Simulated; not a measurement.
The numbers below are computed, except where a source is named.
All-electron atom: Eu in [Kr] 4d10 4f7 5s1 5p6 6s2 6p1 (not the ground configuration). Level of theory: scalar-relativistic Kohn-Sham, PBE, spin-unpolarised, spherical densities, point nucleus (a radial shooting solver on a logarithmic mesh with Libxc functionals).

Local quantities along the radius. ELF = 1/(1 + alpha^2) is the electron localisation function; alpha = (tau - tau_W)/tau_unif compares the Pauli kinetic energy density with that of the uniform gas; s = |grad rho|/(2 (3 pi^2)^(1/3) rho^(4/3)) is the reduced gradient; 4 pi r^2 rho is in e/bohr; r v_xc is r times the local exchange-correlation potential (hartree bohr). tau is taken from the large components.

r (bohr)	ELF	alpha	s	4 pi r^2 rho	r v_xc
0.0007958	0.999	0.02372	0.9540	2.649	-0.1091
0.0009338	0.999	0.02377	0.8721	3.458	-0.1140
0.001087	0.999	0.02397	0.8059	4.442	-0.1201
0.001276	0.999	0.02438	0.7468	5.762	-0.1282
0.001497	0.999	0.02500	0.6974	7.443	-0.1383
0.001757	0.999	0.02591	0.6564	9.568	-0.1503
0.002045	0.999	0.02707	0.6245	12.08	-0.1638
0.0024	0.999	0.02870	0.5975	15.34	-0.1801
0.002817	0.999	0.03087	0.5766	19.34	-0.1988
0.003305	0.999	0.03373	0.5615	24.15	-0.2198
0.003848	0.999	0.03731	0.5522	29.52	-0.2421
0.004516	0.998	0.04233	0.5476	36.05	-0.2678
0.005299	0.998	0.04915	0.5481	43.37	-0.2956
0.006219	0.997	0.05861	0.5539	51.32	-0.3253
0.007239	0.995	0.07121	0.5645	59.12	-0.3547
0.008496	0.992	0.09034	0.5813	67.13	-0.3863
0.00997	0.986	0.1190	0.6040	74.29	-0.4175
0.0117	0.974	0.1633	0.6322	79.86	-0.4471
0.01362	0.950	0.2293	0.6631	83.07	-0.4725
0.01598	0.896	0.3404	0.6959	83.85	-0.4952
0.01876	0.788	0.5188	0.7203	82.09	-0.5131
0.02201	0.617	0.7875	0.7193	78.67	-0.5265
0.02562	0.449	1.108	0.6736	75.39	-0.5363
0.03007	0.342	1.386	0.5664	74.00	-0.5482
0.03529	0.335	1.410	0.4267	76.68	-0.5772
0.04141	0.422	1.171	0.3180	84.18	-0.6398
0.04821	0.561	0.8846	0.2806	94.52	-0.7200
0.05657	0.688	0.6728	0.3034	105.2	-0.8017
0.06639	0.744	0.5870	0.3645	111.0	-0.8639
0.07791	0.714	0.6326	0.4387	108.7	-0.8978
0.0907	0.594	0.8265	0.4913	99.62	-0.9029
0.1064	0.417	1.181	0.4747	88.45	-0.8912
0.1249	0.337	1.402	0.3547	83.00	-0.8999
0.1466	0.422	1.171	0.2343	86.81	-0.9898
0.1706	0.597	0.8218	0.2250	94.73	-1.112
0.2002	0.726	0.6146	0.3105	97.40	-1.204
0.235	0.733	0.6034	0.4482	86.67	-1.216
0.2758	0.569	0.8707	0.5906	65.64	-1.143
0.321	0.296	1.543	0.5926	47.34	-1.031
0.3767	0.231	1.824	0.3228	39.84	-0.9926
0.4421	0.457	1.089	0.1620	43.36	-1.179
0.5188	0.687	0.6751	0.2368	47.68	-1.322
0.604	0.726	0.6140	0.3745	44.83	-1.368
0.7088	0.634	0.7605	0.5273	34.87	-1.311
0.8318	0.441	1.126	0.6393	23.71	-1.194
0.9761	0.300	1.527	0.6308	15.98	-1.090
1.136	0.317	1.468	0.5495	12.10	-1.068
1.333	0.447	1.112	0.5543	9.667	-1.089
1.565	0.531	0.9395	0.6911	7.295	-1.067
1.836	0.459	1.085	0.9138	4.818	-0.9758
2.138	0.266	1.661	1.123	2.908	-0.8560
2.509	0.124	2.655	1.130	1.714	-0.7481
2.944	0.138	2.500	0.8501	1.211	-0.7147
3.455	0.368	1.310	0.7170	1.021	-0.7808
4.022	0.657	0.7219	0.8501	0.8631	-0.8100
4.72	0.717	0.6290	1.159	0.6353	-0.7819
5.539	0.581	0.8490	1.617	0.3924	-0.6885
6.5	0.335	1.409	2.269	0.2033	-0.5758
7.567	0.142	2.460	3.188	0.09368	-0.4929
8.88	0.045	4.599	4.770	0.03539	-0.4210
10.42	0.012	9.112	7.666	0.01108	-0.3365
12.23	0.002	20.18	13.41	0.002751	-0.2379
14.24	0.000	50.27	24.89	0.0005674	-0.1516

On this mesh the ELF has minima near r = 0.035, 0.12, 0.38, 0.98, 2.5 bohr, which separate the shells, and maxima near 0.066 (0.74), 0.23 (0.73), 0.60 (0.73), 1.6 (0.53), 4.7 (0.72).

The calculation behind this took 0.15 s of wall time on one thread of Arm Neoverse V2. The host was shared, so the time is rough.
